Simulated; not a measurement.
Results of a calculation; reference values are marked as such.
Removal energies from the lawrencium ion Lr6+, [Rn] 5f11, by Delta-SCF beside the eigenvalue of the level emptied. Level of theory: scalar-relativistic Kohn-Sham, r2SCAN, spin-polarised, spherical densities, finite nucleus; meta-GGA in the generalised Kohn-Sham scheme; Fermi nuclear charge, rms radius of each element as measured or else 0.836 A^(1/3) + 0.57 fm (a radial shooting solver on a logarithmic mesh with Libxc functionals). Open shells are filled with parallel spins first.

removed from,final configuration,Delta-SCF (eV),-eigenvalue (eV)
5f,[Rn] 5f10,102.92,92.775
6p,[Hg] 5f11 6p5,111.01,103.68
6s,[Xe] 4f14 5d10 5f11 6s1 6p6,158.22,149.87
5d,[Xe] 4f14 5d9 5f11 6s2 6p6,256.82,245.57

Cost: 5 timed runs behind this needed 0.33 to 0.43 s of wall time each (median 0.36 s), on one thread (processor not recorded).
